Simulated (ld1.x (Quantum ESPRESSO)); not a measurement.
## Building the ultrasoft potential for silver (Ag) (PBE, scalar-relativistic).

```
Element                 : silver (Ag)
Generator               : ld1.x (Quantum ESPRESSO) 7.5
Type                    : ultrasoft
Functional              : PBE
Relativity              : scalar-relativistic
Frozen core             : [Ar] 3d10
Valence charge          : 19
Reference configuration : 4s2 4p6 4d10 5s1 5p0
Partial waves           : 4s (bound): rcut 1.75, rcutus 1.90 bohr; 5s (bound): rcut 1.75, rcutus 1.90 bohr; 4p (bound): rcut 1.35, rcutus 1.55 bohr; 5p (bound, empty): rcut 1.35, rcutus 1.55 bohr; 4d (bound): rcut 1.85, rcutus 2.25 bohr; 4d channel at 1.2 Ry: rcut 1.85, rcutus 2.25 bohr
Local potential         : all-electron potential smoothed inside 1.35 bohr (lloc = -1)
Core correction         : Bessel-smoothed model core inside 1.00 bohr
Augmentation charge     : PSQ, inside the norm-conserving radii
```

All-electron outer shells of the reference configuration (PBE, scalar-relativistic, ld1.x):

```tsv
shell	level (eV)	outermost node (bohr)	outermost maximum (bohr)
3p	-557.49	0.15	0.32
3d	-358.48	–	0.27
4s	-95.05	0.44	0.82
4p	-58.57	0.44	0.87
4d	-7.44	0.43	1.04
5s	-4.40	1.11	2.49
5p	-0.74	1.25	3.86
```

(1) Is the overlap operator S = 1 + Σ q|β⟩⟨β| positive definite (Bessel basis up to 400 Ry)?

Results:

(1) No: its lowest eigenvalue is -44.547, in the d channel, so the generalised eigenproblem breaks down once the basis is large enough.

Test run stopped at test 2 of 7 (negative rho), 1 before it not solved. Not counted: 4s2 4p6 4d10 5s0 5p0 (solver errors, printed error -3167 eV).

The ghost test of this file was not conclusive. Its overlap operator is not positive definite in a basis up to 400 Ry (lowest eigenvalue s -0.02, p -0.11, d -44.55), so the file is unfit for use: the generalised eigenproblem breaks down once the basis is large enough, and its test numbers describe a broken file.

Timing: the calculation behind this needed 4.1 s (wall time) on one thread (processor not recorded).
